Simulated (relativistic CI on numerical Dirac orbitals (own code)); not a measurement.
# Hs LXX: q coefficients and field-shift factors

Method of calculation: Dirac-Coulomb-Breit CI, separate exchange-only KLI orbitals for each configuration, derivatives by finite differences, unscaled Slater integrals, QED left out (own radial code, finite nucleus).

Configuration list (outside the closed core [Ar] 3d10): 4s2 4p6 4d3, 4s2 4p6 4d2 4f, 4s2 4p6 4d 4f2, 4s2 4p5 4d4, 4s 4p6 4d4, 4p6 4d5, 4s2 4p6 4d 4f 5s, 4s2 4p6 4d2 5s. Levels of other configurations are missing.

With x = (α/α₀)² − 1 an excitation energy changes as ω = ω₀ + qx; K = 2q/ω₀ is the relative enhancement. Terms are leading LS components, so labels can repeat. The field-shift factor is F = δν/δ⟨r²⟩ for the transition from the lowest level.

Lowest level 4s2 4p6 4d3 2D_3/2.

```
              Level  ω₀ (cm⁻¹)   q (cm⁻¹)  F (GHz/fm²)
 4s2 4p6 4d3 4F_5/2    1024416  1.127e+06          242
 4s2 4p6 4d3 4P_3/2    1053135  1.126e+06          241
 4s2 4p6 4d3 2H_9/2    1083185   1.12e+06          247
 4s2 4p6 4d3 4P_1/2    1084351  1.126e+06          239
 4s2 4p6 4d3 2G_7/2    1086354  1.126e+06          243
 4s2 4p6 4d3 2D_5/2    1220665  1.136e+06          246
 4s2 4p6 4d3 4F_7/2    2095548  2.252e+06          486
 4s2 4p6 4d3 4F_9/2    2127662  2.252e+06          489
 4s2 4p6 4d3 4P_3/2    2147532  2.257e+06          481
 4s2 4p6 4d3 2P_1/2    2165420  2.257e+06          483
 4s2 4p6 4d3 4P_5/2    2166024  2.254e+06          477
4s2 4p6 4d3 2H_11/2    2180891  2.248e+06          494
 4s2 4p6 4d3 2F_7/2    2224135  2.252e+06          485
 4s2 4p6 4d3 2F_5/2    2227347   2.26e+06          481
 4s2 4p6 4d3 2D_3/2    2336753  2.261e+06          491
4s2 4p5 4d4 2P°_3/2    2408301     236700          305
 4s2 4p6 4d3 2G_9/2    3198593  3.383e+06          729
 4s2 4p6 4d3 2P_3/2    3267594  3.387e+06          725
 4s2 4p6 4d3 2D_5/2    3319790  3.384e+06          730
4s2 4p5 4d4 4D°_5/2    3384350   1.36e+06          545
4s2 4p5 4d4 4P°_1/2    3433634   1.36e+06          538
4s2 4p5 4d4 2D°_3/2    3441070  1.357e+06          545
4s2 4p5 4d4 2F°_7/2    3443768  1.356e+06          547
```

At this charge energies of transitions that change n are usually good to better than 1 %, and those within a shell (Δn = 0) to a few per cent.

**Question.** Which transition from the lowest level has the largest |K|?

**Answer.** 4s2 4p6 4d3 4F_5/2 at 1024416 cm⁻¹, K = 2.2.
